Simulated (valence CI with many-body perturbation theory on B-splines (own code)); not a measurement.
Mt⁹⁵⁺: what the settings do

Computed by valence CI with perturbative core correlation (CI+MBPT): four valence electrons over a frozen Dirac-Fock core [Ne], radial functions for each j: 6 s, 6 p, 5 d, 3 f, 1 g, with the one-electron correlation potential Σ1 (screened to all orders), the two-electron term Σ2, the three-electron term Σ3, Breit, model QED; selected single and double excitations, second order for the rest, scaled by the run's own slope (own B-spline code, finite nucleus).

The last digits are not significant, and no measured levels were compared; by estimate large intervals hold to a few tenths of a per cent, small ones and those within an open d or f shell to about a per cent.

The reference run has the lowest level (3s^2 3p1/2^2) J=0 and an ionisation energy of 17916.2 eV. Its largest variational space holds 9998 state functions.

Levels are named by their leading jj configuration (3d3/2^4 stands for four electrons in 3d with j = 3/2), which in mixed levels can hold well under half, so a name can repeat and another be missing.

Changed runs:
A. Breit term on → off; cutoff of virtual states (hartree) 23762 → 16320
B. averaging of valence orbitals over low configurations on → off; cutoff of virtual states (hartree) 23762 → 65280
C. correlating orbitals by l 3 3 3 2 1 → 4 4 3 0 0; scale of Σ1 1 → 1.1
D. logarithmic knot step 0.27 → 0.8 (bad on purpose)

Excitation energies of the reference run in eV, and shifts in cm⁻¹:

| Level | Reference | A | B | C | D |
| --- | --- | --- | --- | --- | --- |
| (3s^2 3p1/2 3p3/2) J=1 | 2552.9 | +236234 | +256 | -273 | +1826 |
| (3s^2 3p1/2 3p3/2) J=2 | 2565.6 | +250721 | +252 | +372 | +1811 |
| (3s 3p1/2^2 3p3/2) J=2 | 2875.5 | +93756 | +247 | -393 | -1491 |
| (3s 3p1/2^2 3p3/2) J=1 | 2909.0 | +120584 | +312 | +699 | -574 |
| (3s^2 3p1/2 3d3/2) J=2 | 2913.2 | +251103 | +449 | +1743 | +1658 |
| (3s^2 3p1/2 3d3/2) J=1 | 3004.9 | +194948 | +418 | +3351 | +704 |
| (3s 3p1/2^2 3d3/2) J=1 | 3244.8 | +73551 | +463 | +1774 | -1698 |
| (3s 3p1/2^2 3d3/2) J=2 | 3258.2 | +86143 | +457 | +2343 | -1697 |
| (3s^2 3p1/2 3d5/2) J=2 | 3428.7 | +306711 | +530 | +2513 | +1741 |
| (3s^2 3p1/2 3d5/2) J=3 | 3433.4 | +331032 | +545 | +3314 | +1759 |
| (3s 3p1/2^2 3d5/2) J=3 | 3752.6 | +164919 | +540 | +2751 | -1710 |
| (3s 3p1/2^2 3d5/2) J=2 | 3778.1 | +153001 | +544 | +3736 | -1711 |
| Ionisation energy (eV) | 17916.2 | +48.1 | +0.039 | -0.054 | +0.21 |

Run times: 5 timed runs behind this took 19 to 24 s of wall time each (median 23 s), on one thread of Arm Neoverse N1. The hosts were shared with other jobs.
